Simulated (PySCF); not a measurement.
PySCF was given this input:
```python
from pyscf import gto, scf, dft

mol = gto.Mole()
mol.atom = '''
    C    -0.000000   -0.000000   -0.596862
    C     0.000000    0.000000    0.596862
    H     0.000000    0.000000    1.646575
    H    -0.000000   -0.000000   -1.646575
'''
mol.basis = 'cc-pvtz'
mol.charge = 0
mol.spin = 0
mol.verbose = 4
mol.build()

mf = dft.RKS(mol)
mf.xc = 'pbe0'
mf = mf.density_fit(auxbasis='def2-universal-jkfit')
mf.kernel()
```

What does this run give for the Mulliken (on the basis functions themselves) charges in atom order, HOMO energy, number of basis functions?


| Property | Value |
|---|---|
| Mulliken (on the basis functions themselves) charges in atom order | C1 -0.16, C2 -0.16, H3 0.16, H4 0.16 |
| HOMO energy | -8.42 eV |
| number of basis functions | 88 |
